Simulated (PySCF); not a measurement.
# Rn(71+) (radon, charge +71) across methods

[Ne] 3s2 3p3, high-spin 4S determinant. Calculation: PySCF 2.14, in an uncontracted even-tempered set (17 s from 23 bohr⁻², ratio 2.5; 12 p from 30 bohr⁻², ratio 2.5; 4 d from 110 bohr⁻², ratio 2.7; 4 f from 170 bohr⁻², ratio 2.7); scalar relativity by spin-free X2C-1e.

| method | E (hartree) | mean ε 3s α (eV) | mean ε 3s β (eV) | mean ε 3p α (eV) | Σ⟨r²⟩ (bohr²) | ⟨S²⟩ |
| --- | --- | --- | --- | --- | --- | --- |
| UHF | -17257.55601 | -9754.3 | -9650.9 | -8964.7 | 0.1659 | 3.750 |
| PBE0 | -17259.80 | -9669.1 | -9609.9 | -8908.8 | 0.1658 | 3.750 |
| r2SCANh | -17259.73 | -9665.6 | -9601.1 | -8904.0 | 0.1659 | 3.750 |
| PBE | -17260.34 | -9640.2 | -9595.4 | -8889.7 | 0.1658 | 3.750 |
| PW91 | -17261.39 | -9640.6 | -9596.6 | -8890.4 | 0.1658 | 3.750 |
| LDA | -17246.15 | -9632.8 | -9591.9 | -8886.3 | 0.1659 | 3.750 |

Question: Estimate the same row for r2SCAN.

Answer: E (hartree) = -17259.90; mean ε 3s α (eV) = -9655.7; mean ε 3s β (eV) = -9595.3; mean ε 3p α (eV) = -8897.1; Σ⟨r²⟩ (bohr²) = 0.1659; ⟨S²⟩ = 3.750.

Spin-orbit coupling, which splits the p, d and f shells strongly at this Z, is absent. Spin-orbit coupling is strong in this species (close to jj coupling), so the high-spin LS determinant is a model state, not a physical level.
